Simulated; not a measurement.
All-electron atom: At X in [Xe] 4f14 5d(3/2: 3, 5/2: 5).

Calculated with a radial shooting solver on a logarithmic mesh with Libxc functionals: Dirac Kohn-Sham, relativistic LDA (MacDonald-Vosko exchange, VWN5 correlation), spin-unpolarised, spherical densities, finite nucleus; Fermi nuclear charge, rms radius 5.5391 fm.

Energy parts (eV):
part                       energy
total                  -621378.79
kinetic                 729428.93
electron-nucleus      -1568783.10
Hartree                 227436.56
exchange-correlation     -9461.19

Orbitals (lengths in bohr, moments of r in powers of bohr; <r^-3> diverges for s and p1/2):
\begin{tabular}{lrrrrrr}
orbital & occ. & eigenvalue (eV) & <r> & <r^4> & <r^-3> & small-component weight \\ \hline
1s1/2 & 2 & -95092.74 & 0.01537 & 3.011e-07 & - & 1.05e-01 \\
2s1/2 & 2 & -17354.25 & 0.06387 & 0.00004238 & - & 2.45e-02 \\
2p1/2 & 2 & -16713.75 & 0.05219 & 0.00002472 & - & 2.46e-02 \\
2p3/2 & 4 & -14151.62 & 0.06143 & 0.00004144 & 26310 & 2.14e-02 \\
3s1/2 & 2 & -4337.440 & 0.1659 & 0.001517 & - & 8.29e-03 \\
3p1/2 & 2 & -4043.593 & 0.1564 & 0.001303 & - & 8.25e-03 \\
3p3/2 & 4 & -3465.253 & 0.1732 & 0.001903 & 6311 & 7.32e-03 \\
3d3/2 & 4 & -2981.525 & 0.1500 & 0.001229 & 1117 & 7.22e-03 \\
3d5/2 & 6 & -2859.104 & 0.1551 & 0.001375 & 897.3 & 6.98e-03 \\
4s1/2 & 2 & -1122.097 & 0.3643 & 0.03236 & - & 2.91e-03 \\
4p1/2 & 2 & -992.4286 & 0.3641 & 0.03363 & - & 2.82e-03 \\
4p3/2 & 4 & -847.4981 & 0.3990 & 0.04809 & 1590 & 2.46e-03 \\
4d3/2 & 4 & -635.6317 & 0.4002 & 0.05338 & 258.4 & 2.26e-03 \\
4d5/2 & 6 & -608.4157 & 0.4111 & 0.05921 & 202.6 & 2.17e-03 \\
4f5/2 & 6 & -330.8948 & 0.4135 & 0.07681 & 46.75 & 1.82e-03 \\
4f7/2 & 8 & -324.3678 & 0.4193 & 0.08100 & 44.16 & 1.78e-03 \\
5s1/2 & 2 & -314.2477 & 0.7826 & 0.6606 & - & 8.58e-04 \\
5p1/2 & 2 & -266.9486 & 0.8225 & 0.8269 & - & 7.76e-04 \\
5p3/2 & 4 & -235.8570 & 0.8998 & 1.177 & 340.7 & 6.66e-04 \\
5d3/2 & 3 & -166.1382 & 1.028 & 2.122 & 44.17 & 5.08e-04 \\
5d5/2 & 5 & -161.5465 & 1.054 & 2.336 & 34.47 & 4.86e-04 \\
\end{tabular}

The highest occupied level is 5d5/2 at -161.55 eV. For comparison, the ionisation energy in NIST's Atomic Spectra Database is 169 eV (theoretical). In exact Kohn-Sham theory the highest level is minus the ionisation energy, but local and semilocal functionals leave it too shallow, through self-interaction and a potential that decays too fast; potentials with the right tail come closer.

Beside tabulated values, note that spin-unpolarised runs miss the spin-polarisation part of the exchange energy of open shells.

Cost: the calculation behind this took 0.11 s of wall time on one thread (processor not recorded).
